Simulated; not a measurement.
Tuning the range parameter of LC-ωPBE so that −HOMO meets the ionisation energy; basis def2-SVP. System: Mo(C6H5CCH)(CO)3 (C11H6MoO3). Total charge 0; singlet. Geometry: PBE-D4/def2-SVP. The ionised state is a doublet.

Geometry of the singlet:

```
atom    x (Å)    y (Å)    z (Å)
 Mo1   0.1053   0.6495   0.6724
  C2  -0.3392  -0.7532  -1.1981
  C3  -1.0932  -0.4612  -2.3734
  C4  -1.7406  -0.2485  -3.3913
  C5   1.0692  -0.4951  -1.1356
  C6   1.8279  -0.8402   0.0307
  C7   1.1749  -1.3870   1.1640
  C8  -0.2383  -1.6433   1.1285
  C9  -0.9895  -1.3039  -0.0221
 H10  -2.3162  -0.0396  -4.2827
 H11   1.5664  -0.0452  -2.0051
 H12   2.9073  -0.6397   0.0563
 H13   1.7495  -1.6175   2.0714
 H14  -0.7432  -2.0649   2.0079
 H15  -2.0744  -1.4708  -0.0479
 C16   1.0714   2.3085   0.2143
 O17   1.6598   3.2737  -0.0795
 C18   0.2185   1.2276   2.5534
 O19   0.2955   1.5402   3.6767
 C20  -1.5576   1.7055   0.5336
 O21  -2.5535   2.3050   0.4264
```

In the def2 sets Mo takes a core potential; there is no spin–orbit coupling.

```
ω (1/bohr)  HOMO (eV)  LUMO (eV)  vertical IE (eV)  HOMO + IE (eV)
       0.1      -6.65      -1.37              7.56            0.91
      0.15      -7.11      -0.93              7.54            0.43
       0.2      -7.45      -0.61              7.51            0.06
       0.3      -7.89      -0.23              7.42           -0.47
```

Problem. Where does the tuning condition hold?

Solution. Near ω = 0.21 bohr⁻¹, by linear interpolation.

Time and hardware: 8 timed runs behind this (inputs of 21 atoms) took 4.1 to 8 s of wall time each (median 5.5 s), on one NVIDIA H100 GPU, with 2 threads of AMD EPYC 7R13. Launch command: `dft run in.yaml --threads 2 --pin off --events-out ev --progress --plain --max-ram 20480MiB --backend cuda --devices 0, --max-vram 18GiB`. The hosts and some GPUs were shared with other jobs. The program was a development build.
